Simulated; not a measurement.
The numbers below are computed, except where a source is named.
Se+, 33 electrons, occupied as [Ar] 3d10 4s2 4p3 (the NIST ground configuration). Level of theory: scalar-relativistic Kohn-Sham, LDA (Slater exchange, Perdew-Wang correlation), spin-polarised, spherical densities, finite nucleus; open shells are filled with parallel spins first; Fermi nuclear charge, rms radius 4.14 fm (a radial shooting solver on a logarithmic mesh with Libxc functionals).

Local quantities along the radius. ELF = 1/(1 + alpha^2) is the electron localisation function; alpha = (tau - tau_W)/tau_unif compares the Pauli kinetic energy density with that of the uniform gas (summed over spins). tau is taken from the large components.

r (bohr)    ELF    alpha
0.003549  1.000  0.02087
0.004771  0.999  0.02301
0.006363  0.999  0.02645
0.008555  0.999  0.03235
0.0115    0.998  0.04268
0.01534   0.996  0.06139
0.02063   0.990   0.1010
0.02773   0.964   0.1936
0.03699   0.849   0.4225
0.04973   0.513   0.9734
0.06686   0.296    1.542
0.08917   0.431    1.149
0.1199    0.719   0.6254
0.1612    0.783   0.5264
0.215     0.519   0.9625
0.289     0.244    1.762
0.3886    0.542   0.9189
0.5183    0.769   0.5488
0.6968    0.704   0.6481
0.9369    0.353    1.354
1.25      0.237    1.793
1.68      0.676   0.6921
2.259     0.831   0.4507
3.013     0.680   0.6864
4.05      0.235    1.804
5.445     0.015    8.154
7.263     0.000    69.46

On this mesh the ELF has minima near r = 0.067, 0.29, 1.1 bohr, which separate the shells, and maxima near 0.16 (0.78), 0.52 (0.77), 2.3 (0.83).

Time and hardware: the calculation behind this took 0.18 s of wall time on one thread of Intel Xeon Platinum 8375C. The host was shared with other jobs, which can slow a run.
